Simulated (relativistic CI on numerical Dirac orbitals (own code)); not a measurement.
Radial Dirac CI calculation of Hg LXXVIII.

Command:

```sh
python run_levels.py task.json out
```

Input:

```
atom Hg  Z=80  charge=77  electrons=3
nucleus A=202  rms_radius_fm=5.4648
hamiltonian dirac-coulomb  breit=on  qed=on  c_scale=1
orbitals kli  potential=per-configuration
slater_scale 1
correlation none
mixing on
grid step=0.04 r_max=1.4
scf mixing=0.4 start=green max_iterations=150 tolerance=2e-08 node_fill=0.05
configurations
  [He] 2s
  [He] 2p
  [He] 3s
  [He] 3p
  [He] 3d
end
```

Output:

```
SCF 1: [He] 2s
 iter      energy (Ha)   residual   last orbital (Ha)
    1     -7868.923545   1.42e+00   -900.90918
    2     -7869.261168   8.52e-01   -887.19575
    3     -7869.455935   3.20e-03   -866.88673
    4     -7869.455894   4.15e-04   -866.87306
    5     -7869.455888   5.37e-07   -866.86976
    6     -7869.455888   3.96e-08   -866.86976
    7     -7869.455888   2.08e-10   -866.86975
SCF 2: [He] 2p
 iter      energy (Ha)   residual   last orbital (Ha)
    1     -7807.201899   1.47e+00   -814.28628
    2     -7807.628568   8.82e-01   -799.95044
    3     -7807.869968   4.32e-03   -778.75615
    4     -7807.869984   5.84e-04   -778.73566
    5     -7807.869985   1.50e-06   -778.73076
    6     -7807.869985   2.20e-08   -778.73075
    7     -7807.869985   9.28e-10   -778.73075
SCF 3: [He] 3s
 iter      energy (Ha)   residual   last orbital (Ha)
    1     -7376.383503   1.39e+00   -387.21119
    2     -7376.630458   8.37e-01   -381.97519
    3     -7376.773355   2.64e-03   -374.27881
    4     -7376.773340   2.92e-04   -374.27193
    5     -7376.773339   8.93e-07   -374.27015
    6     -7376.773339   3.42e-08   -374.27015
    7     -7376.773339   1.89e-09   -374.27015
SCF 4: [He] 3p
 iter      energy (Ha)   residual   last orbital (Ha)
    1     -7358.211938   1.43e+00   -361.39865
    2     -7358.485039   8.55e-01   -356.07109
    3     -7358.646607   2.89e-03   -348.25356
    4     -7358.646577   1.87e-04   -348.24885
    5     -7358.646576   9.92e-06   -348.24658
    6     -7358.646576   5.57e-08   -348.24659
    7     -7358.646576   3.10e-09   -348.24659
SCF 5: [He] 3d
 iter      energy (Ha)   residual   last orbital (Ha)
    1     -7345.731921   1.29e+00   -354.47917
    2     -7346.017391   7.71e-01   -349.07025
    3     -7346.177548   2.70e-03   -341.14592
    4     -7346.177551   1.93e-04   -341.12428
    5     -7346.177551   1.29e-06   -341.12131
    6     -7346.177551   2.89e-08   -341.12132
    7     -7346.177551   1.69e-09   -341.12132
orbital energies (Ha): 1s -3442.1511  2s -866.8698
configuration averages (Ha): Dirac-Coulomb, Breit, QED
  2s                           -7869.455888    8.344185   12.894578
  2p                           -7807.869985    8.502565   12.018729
  3s                           -7376.773339    7.788542   12.151397
  3p                           -7358.646576    7.828903   11.894843
  3d                           -7346.177551    7.585910   11.854893
levels: no., configuration, term, J, E (cm-1), weight
   1 2s                     2S   1/2              0.0  1.00
   2 2p                     2P*  1/2        1793552.4  1.00
   3 2p                     2P*  3/2       19141949.4  1.00
   4 3s                     2S   1/2      107846874.6  1.00
   5 3p                     2P*  1/2      108325774.8  1.00
   6 3p                     2P*  3/2      113503617.2  1.00
   7 3d                     2D   3/2      113601440.0  1.00
   8 3d                     2D   5/2      115018799.1  1.00
lowest total energy -7848.219188 Ha
end: converged
```

Against the reference input this run has: end of the grid at 1.4 bohr, grid step 0.04. The reference run ends at -7848.219335 Ha with Breit and QED terms.
